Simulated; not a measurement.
The germanium ion Ge2+, configuration [Ar] 3d10 4s2.

Method: scalar-relativistic Kohn-Sham, LB94 model potential, spin-polarised, spherical densities, finite nucleus; Fermi nuclear charge, rms radius 4.0742 fm; computed with a radial shooting solver on a logarithmic mesh with Libxc functionals.

Energy parts (eV):
kinetic: 58394.092
electron-nucleus: -137375.358
Hartree: 24050.332
(The LB94 potential has no energy functional, so no total or exchange-correlation energy is given.)

Orbitals (lengths in bohr, moments of r in powers of bohr; r(max) is where P^2 peaks):
orbital  occ.  eigenvalue (eV)   r(max)   <1/r>     <r^2>
1s          2        -11071.19  0.03072   32.42  0.002959
2s          2        -1418.302   0.1759   7.115   0.05166
2p          6        -1246.183   0.1409   6.995   0.04097
3s          2        -197.4922   0.5431   2.270    0.4523
3p          6        -145.0296   0.5437   2.125    0.4945
3d         10         -59.0493   0.5006   1.802    0.6649
4s          2         -36.2432    1.622  0.7044     4.013
4p          0         -26.1856    1.904  0.5850     5.691
5s          0         -14.4967    4.040  0.3141     20.28
4d          0         -14.1323    2.946  0.3775     13.14
4f          0          -7.7660    4.848  0.2057     34.67

The highest occupied level is 4s at -36.243 eV. The electron density at the nucleus is 3.21e+04 e/bohr^3 (large components only). Summed over all electrons, <r^2> = 18.90 bohr^2, which gives a Langevin (diamagnetic) susceptibility term of -15 x 10^-6 cm^3/mol.

Cost: the calculation behind this took 3.8 s on one thread (processor not recorded).
